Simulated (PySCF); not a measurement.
C3H6OSi, SMILES O=C1CC[SiH2]1.

Coordinates come from a ωB97X-D3(BJ)/def2-SVP optimisation. The structure was generated by enumeration, and PubChem lists no compound with its InChIKey, so it may never have been made.

Two levels are set side by side: TDA-PBE/def2-SVPD (PySCF) and TDA-ωB97X/def2-SVPD (PySCF). Vertical, same geometry. The lowest singlet is HOMO→LUMO 99 % with PBE and HOMO→LUMO 95 % with the other functional; states are paired by order. Differences are taken from unrounded values.

| quantity | TDA-ωB97X | TDA-PBE | TDA-PBE minus TDA-ωB97X |
|---|---|---|---|
| lowest singlet excitation (eV) | 3.30 | 3.11 | -0.19 |
| lowest triplet excitation (TDA) (eV) | 2.65 | 2.43 | -0.22 |
| first bright state (f over 0.05) (eV) | 6.12 | 4.73 | -1.39 |
| its oscillator strength | 0.07 | 0.05 | -0.02 |

A lower first singlet is the usual sign of a functional without exact exchange. Differences between two approximate levels are no errors against the true value.

Rough cost on one machine, each run with all the roots and properties that it gave: TDA-ωB97X against TDA-PBE about 4 times.
